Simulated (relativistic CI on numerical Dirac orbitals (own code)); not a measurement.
**Radial parameters of Rf84+**

Computed by Dirac-Coulomb-Breit CI, orbitals from a KLI potential per configuration, QED by a radiative potential, unscaled Slater integrals (own radial code, finite nucleus).

Slater integrals F^k, G^k are unscaled and averaged over j, outside the closed core [Ne]; ζ comes from projecting the Hamiltonian with its Breit term on Σ l·s of the shell.

- 3s2 3p6 3d2: F^2(3d,3d) = 930100, F^4(3d,3d) = 601250, ζ(3d) = 1.1878e+06 cm⁻¹; <r>(3d) = 0.1099, <r^2>(3d) = 0.01397 (bohr units).
- 3s2 3p5 3d3: ζ(3p) = 1.0222e+07, F^2(3d,3d) = 929510, F^4(3d,3d) = 600850, F^2(3p,3d) = 807760, G^1(3p,3d) = 854650, G^3(3p,3d) = 569510, ζ(3d) = 1.1823e+06 cm⁻¹; <r>(3p) = 0.1199, <r^2>(3p) = 0.01685, <r>(3d) = 0.11, <r^2>(3d) = 0.01399 (bohr units).
- 3s 3p6 3d3: F^2(3d,3d) = 929410, F^4(3d,3d) = 600790, G^2(3s,3d) = 713780, ζ(3d) = 1.1866e+06 cm⁻¹; <r>(3s) = 0.1162, <r^2>(3s) = 0.0156, <r>(3d) = 0.11, <r^2>(3d) = 0.01399 (bohr units).

(1) Give the Racah parameters of the d shell in 3s2 3p6 3d2.

Averages of the first 10 configurations, taken without configuration mixing, which lowers the lowest level and can move excited configurations by several eV; other configurations of the list can lie among them:

```
 Configuration  Parity  States  Average energy above the lowest level (eV)
   3s2 3p6 3d2    even      45                                       451.6
   3s2 3p5 3d3     odd     720                                      1754.1
    3s 3p6 3d3    even     240                                      3413.5
 3s2 3p6 3d 4s    even      20                                      4691.7
 3s2 3p6 3d 4p     odd      60                                      5335.0
 3s2 3p6 3d 4d    even     100                                      5860.7
3s2 3p5 3d2 4s     odd     540                                      5979.9
 3s2 3p6 3d 4f     odd     140                                      6118.8
3s2 3p5 3d2 4p    even    1620                                      6623.7
   3s2 3p6 4s2    even       1                                      8989.9
```

Answers

(1) B = F²/49 − 5F⁴/441 = 12165 cm⁻¹ and C = 35F⁴/441 = 47719 cm⁻¹.

The calculation behind this took 0.94 s of wall time on one thread of Arm Neoverse V2. The host was shared, so the time is rough.
